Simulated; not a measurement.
Reaction (ligand exchange at the Si–C bond): `N[SiH2]CBS` + `BNC` → `BN(C)[SiH2]N` + `CBS`

Isolated molecules relaxed with PBE0-D4/def2-TZVP; ΔE leaves out vibrations. CCSD(T)/CBS adds triple-zeta CCSD(T) − MP2 to the extrapolated MP2 energy (def2 sets, frozen cores). DFT in def2-TZVPP. B3LYP here is the variant with VWN-RPA as its local correlation; programs differ in this. Each species was taken in one conformer, which may not be the lowest.

```tsv
level	ΔE (kcal/mol)	difference from CCSD(T)/CBS
PBE-D4	-5.3	2.2
r2SCAN-D4	-6.8	0.7
B3LYP-D4	-7.3	0.2
ωB97X-V	-7.4	0.1
B2PLYP	-8.0	-0.5
PBE	-5.6	1.9
PBE0	-6.2	1.3
B3LYP	-7.7	-0.2
HF/def2-TZVPP	-10.0	-2.5
MP2/def2-TZVPP	-7.9	-0.4
SCS-MP2/def2-TZVPP	-8.4	-0.9
CCSD/def2-TZVPP	-8.1	-0.6
MP2/def2-QZVPP	-7.7	-0.2
HF/CBS(def2)	-10.1	-2.6
MP2/CBS(def2)	-7.6	-0.1
CCSD/CBS(def2)	-7.8	-0.3
CCSD(T)/CBS	-7.5	0
```

Largest T1 diagnostic among the species: 0.013.

In def2-TZVPP, CCSD(T) changes the Hartree–Fock value by +2.2 kcal/mol (the triples alone add +0.3 kcal/mol) and MP2 changes it by +2.1 kcal/mol.

CCSD(T)/CBS has its own doubt, a few kJ/mol and more with outer-core shells, so smaller differences from it don't rank the levels.

Wall-clock times of runs on species here (8 to 14 atoms): PBE-D4/def2-TZVPP single point (4 runs), 0.9 to 2.9 s each; CCSD(T)/def2-TZVPP single point (4 runs), 10 s to 3.9 min each. They ran on 2 to 4 threads of AMD EPYC 9R45 or Arm Neoverse V2 (where recorded). Some hosts were shared, so the times are rough. The program was a development build.
